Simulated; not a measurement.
Input (RI-MP2/def2-TZVPPD):
A basis named .json is the Basis Set Exchange file of that set.

Input:
```yaml
crystal:
  periodic: [false, false, false]
  atoms:
    - {symbol: Cu, position_ang: [-0.00049094, -0.00171046, -0.00106269]}
    - {symbol: O, position_ang: [1.36943429, 0.17075012, -1.08278617]}
    - {symbol: H, position_ang: [1.94534868, 0.92954787, -0.93379313]}
    - {symbol: O, position_ang: [-1.41201383, -0.31909867, 0.99061837]}
    - {symbol: H, position_ang: [-1.59047506, 0.30684382, 1.70195367]}
basis:
  gaussian:
    orbitals: def2-TZVPPD.json
    fitting: {mean_field: def2-universal-jkfit, correlation: def2-TZVPPD-RIFIT.json}
magnetization: {spin_polarized: true, initial_magnetization: 1}
correlation: {method: mp2, electrons: outside_noble_gas}
```

Output:

```
Functional definition: HF
integrals: 0.14 GiB planned
454 factors; integrals over basis functions are off by at most 8.8e-1 eV
487 factors; integrals over basis functions are off by at most 1.7e2 eV
mean field: 0.54 GiB planned
mean field evaluation 1: about -48698.9031 eV, gradient 4.0e1 eV
mean field evaluation 2: about -48697.8435 eV, gradient 6.6e1 eV
mean field evaluation 4: about -48704.3506 eV, gradient 8.6e0 eV
mean field evaluation 8: about -48706.0783 eV, gradient 6.0e0 eV
mean field evaluation 16: about -48706.3739 eV, gradient 5.0e0 eV
mean field evaluation 32: about -48706.5508 eV, gradient 4.8e-1 eV
mean field evaluation 64: about -48706.5491 eV, gradient 2.1e-1 eV
mean field -48706.55109639 eV, -1789.9327383062 hartree, gradient 2.3e-6 eV, S^2 0.758368; 12 other end points of the search recorded, 0 dependent functions left out
11 core orbitals not correlated
reference -48706.55109639 eV, -1789.9327383062 hartree; 13, 12 occupied and 157, 158 virtual orbitals, 487 factors
second order -24.92657624 eV of doubles, -0.00000000 eV of singles
Total energy: -48731.47767262 eV, -1790.8487730870 hartree
```

The spin state was set by rule; other spins were not relaxed.
